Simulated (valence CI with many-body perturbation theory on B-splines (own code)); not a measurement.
Values are calculated unless marked as measured or tabulated.
# From CI to CI+MBPT in Fm²⁸⁺

Method: valence CI with perturbative core correlation (CI+MBPT): four valence electrons over a frozen Dirac-Fock core [Xe] 4f14, radial functions for each j: 9 s, 9 p, 10 d, 8 f, 5 g, 3 h, 1 i, with the one-electron correlation potential Σ1 (screened to all orders), the two-electron term Σ2, the three-electron term Σ3, Breit, model QED; selected single and double excitations, second order for the rest (own B-spline code, finite nucleus).

No measured spectrum was set against this ion. As an estimate, large intervals hold to a few tenths of a per cent, small ones and those within an open d or f shell to about a per cent. Only levels of the ground parity were solved; by the run's estimate the other parity begins above the list, which can be wrong where configurations are misplaced.

Each rung adds one term. CI alone is the Dirac-Coulomb CI over the frozen core; QED comes last and gives the full result, which names the levels. Energies are above (5d3/2^4) J=0 on the same rung, in cm⁻¹.

Levels are named by their leading jj configuration (3d3/2^4 stands for four electrons in 3d with j = 3/2), which in mixed levels can hold well under half, so a name can repeat and another be missing. Letters in brackets count levels of one name in rising energy.

```
                    Level  CI alone    + Σ1    + Σ2    + Σ3  + Breit    Full
      (5d3/2^3 5d5/2) J=1    132063  133607  134130  134472   132237  132596
      (5d3/2^3 5d5/2) J=4    162078  163656  162207  162110   159611  159971
      (5d3/2^3 5d5/2) J=2    165010  166636  165923  165913   163491  163864
      (5d3/2^3 5d5/2) J=3    172807  174423  172910  172725   170306  170674
(5d3/2^2 5d5/2^2) J=0 [a]    283314  286391  288161  288167   283776  284491
(5d3/2^2 5d5/2^2) J=2 [a]    284747  287782  288461  288696   284312  285017
(5d3/2^2 5d5/2^2) J=4 [a]    292915  296031  295791  296024   291348  292068
(5d3/2^2 5d5/2^2) J=3 [a]    295161  298269  297955  297978   293416  294135
    (5d3/2^2 5d5/2^2) J=5    307202  310324  308595  308555   303766  304482
    (5d3/2^2 5d5/2^2) J=1    312809  315943  316121  315976   311451  312173
    (5d3/2^2 5d5/2^2) J=6    316213  319357  316771  316816   311845  312562
(5d3/2^2 5d5/2^2) J=3 [b]    321698  324799  323630  323329   318738  319451
(5d3/2^2 5d5/2^2) J=4 [b]    325230  328371  326977  326368   321608  322329
(5d3/2^2 5d5/2^2) J=2 [b]    325946  329078  328444  328124   323506  324228
(5d3/2^2 5d5/2^2) J=2 [c]    350640  353768  354648  354050   349553  350275
(5d3/2^2 5d5/2^2) J=4 [c]    363177  366343  364230  363553   358897  359622
(5d3/2^2 5d5/2^2) J=2 [d]    387417  390623  389380  388208   383644  384379
(5d3/2^2 5d5/2^2) J=0 [b]    418358  421673  422091  420765   416186  416943
  (5d3/2 5d5/2^3) J=4 [a]    444837  449449  450598  450493   443725  444796
  (5d3/2 5d5/2^3) J=3 [a]    446144  450751  452391  452190   445507  446578
  (5d3/2 5d5/2^3) J=1 [a]    455764  460367  462749  462292   455691  456761
      (5d3/2 5d5/2^3) J=5    462866  467534  467333  467107   460097  461175
      (5d3/2 5d5/2^3) J=6    466398  471075  469980  469874   462738  463815
  (5d3/2 5d5/2^3) J=2 [a]    476001  480642  482147  481727   474992  476068
  (5d3/2 5d5/2^3) J=3 [b]    482110  486757  487289  486494   479685  480760
      (5d3/2 5d5/2^3) J=0    498467  503045  503229  501268   494637  495699
  (5d3/2 5d5/2^3) J=1 [b]    509468  514120  514885  513832   507246  508322
  (5d3/2 5d5/2^3) J=3 [c]    511399  516074  516263  515231   508482  509561
  (5d3/2 5d5/2^3) J=4 [b]    514653  519314  519476  518412   511599  512674
  (5d3/2 5d5/2^3) J=2 [b]    520978  525613  525559  524065   517404  518474
            (5d5/2^4) J=4    616778  622944  626423  625732   616735  618170
```

(1) How does the ionisation energy move along the ladder, and which term matters most?

Results:

(1) CI alone 834.91, + Σ1 837.31, + Σ2 839.02, + Σ3 839.02, + Breit 838.40, + QED 838.48 eV. The largest step is Σ1, 2.41 eV. NIST lists 837 ± 4 eV (theoretical).

Cost: the calculation behind this took 2.5 min on one thread of Arm Neoverse V2. The host was shared with other jobs, which can slow a run.
